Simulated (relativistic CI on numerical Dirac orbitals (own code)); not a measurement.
**Calculated levels, Md LXXIII**

These numbers are calculated, not measured: Dirac-Coulomb-Breit CI, orbitals from a KLI potential per configuration, model QED, unscaled Slater integrals (own radial code, finite nucleus).

Configurations in the expansion (outside the closed core [Ar]): 3d¹⁰4s, 3d¹⁰4p, 3d¹⁰4d, 3d¹⁰4f, 3d¹⁰5s, 3d¹⁰5p, 3d¹⁰5d, 3d¹⁰5f, 3d¹⁰5g, 3d⁹4p², 3d⁹4s², 3d⁸4s4p², 3d¹⁰6s, 3d⁹4p4d, 3d¹⁰6p, 3d⁹4s4p. Levels of other configurations are missing.

The lowest level is 3d¹⁰4s ²S1/2, with 100 % of that term; Hund's rules for 3d¹⁰4s give ²S with J = 1/2, in agreement.

```
No.  Configuration  Term    J   E (Ry)    %  Next component (%)  Lifetime (s)
  1         3d¹⁰4s    ²S  1/2    0.000  100                                  
  2         3d¹⁰4p   ²P°  1/2   12.812  100                          9.02e-12
  3         3d¹⁰4p   ²P°  3/2   52.482  100                          1.22e-13
  4         3d¹⁰4d    ²D  3/2   70.454  100                          9.77e-14
  5         3d¹⁰4d    ²D  5/2   78.220  100                          8.20e-13
  6         3d¹⁰4f   ²F°  5/2   96.760  100                          1.09e-12
  7         3d¹⁰4f   ²F°  7/2   99.179  100                          2.06e-12
  8         3d¹⁰5s    ²S  1/2  176.329  100                          1.57e-14
  9         3d¹⁰5p   ²P°  1/2  182.608  100                          1.71e-14
 10         3d¹⁰5p   ²P°  3/2  201.550  100                          4.41e-14
 11         3d¹⁰5d    ²D  3/2  210.262  100                          3.38e-14
 12         3d¹⁰5d    ²D  5/2  214.094  100                          2.41e-14
 13         3d¹⁰5f   ²F°  5/2  222.428  100                          1.32e-14
 14         3d¹⁰5f   ²F°  7/2  223.768  100                          1.32e-14
 15         3d¹⁰5g    ²G  7/2  228.383  100                          7.42e-15
 16         3d¹⁰5g    ²G  9/2  228.994  100                          7.55e-15
 17         3d⁹4s²    ²D  5/2  239.619  100                          1.97e-11
 18        3d⁹4s4p   ⁴D°  5/2  250.812   29              28 ⁴P°      6.03e-11
 19        3d⁹4s4p   ²F°  7/2  251.747   42              35 ⁴F°      2.03e-11
 20        3d⁹4s4p   ²F°  5/2  251.831   38              27 ²D°      1.09e-11
 21        3d⁹4s4p   ²P°  3/2  251.935   38              31 ²D°      8.60e-12
 22         3d⁹4s²    ²D  3/2  261.091  100                          6.19e-12
 23         3d¹⁰6s    ²S  1/2  264.992  100                          1.80e-14
 24         3d⁹4p²    ²D  5/2  265.251   37               18 ⁴D      3.73e-12
 25         3d¹⁰6p   ²P°  1/2  268.491  100                          1.96e-14
 26        3d⁹4s4p   ⁴F°  3/2  272.311   64              17 ²D°      1.47e-13
 27        3d⁹4s4p   ²F°  5/2  273.236   40              35 ⁴F°      9.67e-12
 28        3d⁹4s4p   ²P°  3/2  273.486   29              26 ²D°      2.70e-14
 29        3d⁹4s4p   ⁴D°  1/2  273.592   52              41 ²P°      2.29e-14
 30         3d¹⁰6p   ²P°  3/2  279.000  100                          4.73e-14
```

Energies count from the lowest computed level; ° marks odd parity; lifetimes are radiative, by E1, M1, E2, M2 decay to levels of this space only.

The mean weight of the leading LS term, summed over parents, in these 30 levels is 82 %, and that of the leading jj configuration (from the same eigenvectors) 100 %, so jj coupling describes them better and the LS labels are nominal.

At this charge energies of transitions that change n are usually good to better than 1 %, and those within a shell (Δn = 0) to a few per cent.

LS names give the leading component of a level, which can be under half, so a name can repeat, a term be missing and a line seem to break the LS rules.

Run time: the run behind this took 1.5 s of wall time on one thread (processor not recorded).
